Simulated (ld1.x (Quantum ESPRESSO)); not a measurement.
**lawrencium (Lr), PAW: configuration errors across variants**

lawrencium (Lr), PAW, made with ld1.x (Quantum ESPRESSO) 7.5 (LDA (PZ), scalar-relativistic). Core [Xe] 4f14 5d10 6s2, reference 5f14 6p6 6d0 7s2 7p0.5 (charge +0.5). Waves: 7s (bound): rcut 2.30, rcutus 3.15 bohr; 7s channel at 0.5 Ry: rcut 2.30, rcutus 3.15 bohr; 6p (bound): rcut 1.95, rcutus 2.20 bohr; 7p (bound): rcut 1.95, rcutus 2.20 bohr; 6d (bound, empty): rcut 2.20, rcutus 2.60 bohr; 6d channel at 0.55 Ry: rcut 2.20, rcutus 2.60 bohr; 5f (bound): rcut 1.00, rcutus 1.20 bohr; 5f channel at 3.9 Ry: rcut 1.00, rcutus 1.20 bohr. Local part: all-electron potential smoothed inside 2.75 bohr (lloc = -1). Core correction: a·sin(br)/r model core inside 0.55 bohr. Augmentation charge: BESSEL, radius 1.10 bohr.

All-electron excitation energies from the reference (eV): (1) 5f14 6p6 6d0 7s2 7p1 -1.479; (2) 5f14 6p6 6d0 7s2 7p0 2.506; (3) 5f14 6p6 6d0 7s1 7p0 17.679; (4) 5f14 6p6 6d0 7s1 7p1 8.319.

The overlap operator is not positive definite (basis up to 400 Ry) in “base”, “wave 7s channel at 0.5 Ry: rcut 2.30, rcutus 3.15 bohr becomes 7s channel at -0.05 Ry: rcut 2.30, rcutus 3.15 bohr”, “waves 5f (bound): rcut 1.00, rcutus 1.28 bohr; 5f channel at 3.9 Ry: rcut 1.00, rcutus 1.28 bohr”, “core correction a·sin(br)/r model core inside 0.52 bohr”, “waves 7s (bound): rcut 2.30, rcutus 3.10 bohr; 7s channel at 0.5 Ry: rcut 2.30, rcutus 3.10 bohr”, “type ultrasoft; local potential all-electron potential smoothed inside 2.35 bohr (lloc = -2); augmentation built from norm-conserving waves at rcut, not smoothed further”, “augmentation BESSEL, radius 0.95 bohr”, “local potential all-electron potential smoothed inside 2.30 bohr (lloc = -2)”. Such files are unfit for use, however small their errors in these radial tests.

2 further variants failed, have other tests or another functional or relativity, and are left out.

The file “type ultrasoft; local potential all-electron potential smoothed inside 2.35 bohr (lloc = -2); augmentation built from norm-conserving waves at rcut, not smoothed further” misses its own reference levels by 0.5 eV.

Errors AE − PS in meV (a dash: test not solved or not reliable):

| change | (1) | (2) | (3) | (4) | bound ghosts |
| --- | --- | --- | --- | --- | --- |
| base | +1.2 | -1.7 | +20 | +20 | not determined (overlap not positive) |
| wave 7s channel at 0.5 Ry: rcut 2.30, rcutus 3.15 bohr becomes 7s channel at -0.05 Ry: rcut 2.30, rcutus 3.15 bohr | +1.1 | -1.6 | +21 | +21 | not determined (overlap not positive) |
| waves 5f (bound): rcut 1.00, rcutus 1.28 bohr; 5f channel at 3.9 Ry: rcut 1.00, rcutus 1.28 bohr | +1.1 | -1.6 | +21 | +21 | not determined (overlap not positive) |
| core correction a·sin(br)/r model core inside 0.52 bohr | +1.2 | -1.7 | +20 | +20 | not determined (overlap not positive) |
| waves 7s (bound): rcut 2.30, rcutus 3.10 bohr; 7s channel at 0.5 Ry: rcut 2.30, rcutus 3.10 bohr | +1.2 | -1.7 | +20 | +20 | not determined (overlap not positive) |
| type ultrasoft; local potential all-electron potential smoothed inside 2.35 bohr (lloc = -2); augmentation built from norm-conserving waves at rcut, not smoothed further | -171 | +297 | +290 | -545 | not determined (overlap not positive) |
| waves 6d (bound): rcut 2.20, rcutus 2.96 bohr; 6d channel at 0.55 Ry: rcut 2.20, rcutus 2.96 bohr | +1.2 | -1.7 | +20 | +20 | none |
| augmentation BESSEL, radius 0.95 bohr | +1.0 | -1.8 | +32 | +27 | not determined (overlap not positive) |
| local potential all-electron potential smoothed inside 2.30 bohr (lloc = -2) | +1.0 | -1.7 | +14 | +17 | not determined (overlap not positive) |

Q: Give the same row for: local potential all-electron potential smoothed inside 2.80 bohr (lloc = -1).

A: +1.1, -1.8, +16, +16; bound ghosts: none.

Cost: 10 timed runs behind this needed 2.8 to 4.2 s of wall time each (median 2.8 s), on one thread (processor not recorded).
